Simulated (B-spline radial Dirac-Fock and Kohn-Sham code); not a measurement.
X-ray emission lines of Ra²³⁺

System: radium as Ra²³⁺ in the configuration 1s2 2s2 2p6 3s2 3p6 3d10 4s2 4p6 4d10 4f14 5s2 5p3.

Method: Dirac-Fock (average of configuration) total-energy differences with a finite nucleus, the Breit interaction including its frequency dependence, and self-energy and vacuum-polarisation corrections. Computed with a B-spline atomic structure program. A line energy is the difference of two single-hole energies; the list is a selection of electric-dipole transitions between resolved j subshells. Correlation and solid-state effects are left out.

```
       line  energy (eV)  wavelength (Å)
Kβ2' (K-N3)     103068.0         0.12029
 Kβ1 (K-M3)     100141.3         0.12381
 Kβ3 (K-M2)      99441.5         0.12468
 Kα1 (K-L3)      88472.4         0.14014
 Kα2 (K-L2)      85431.8         0.14513
Lγ3 (L1-N3)      18389.7         0.67420
Lγ1 (L2-N4)      17880.1         0.69342
Lγ5 (L2-N1)      17302.6         0.71656
Lβ3 (L1-M3)      15463.0         0.80181
Lβ7 (L3-O1)      15281.0         0.81136
Lβ1 (L2-M4)      15248.1         0.81311
Lβ2 (L3-N5)      14873.5         0.83359
```
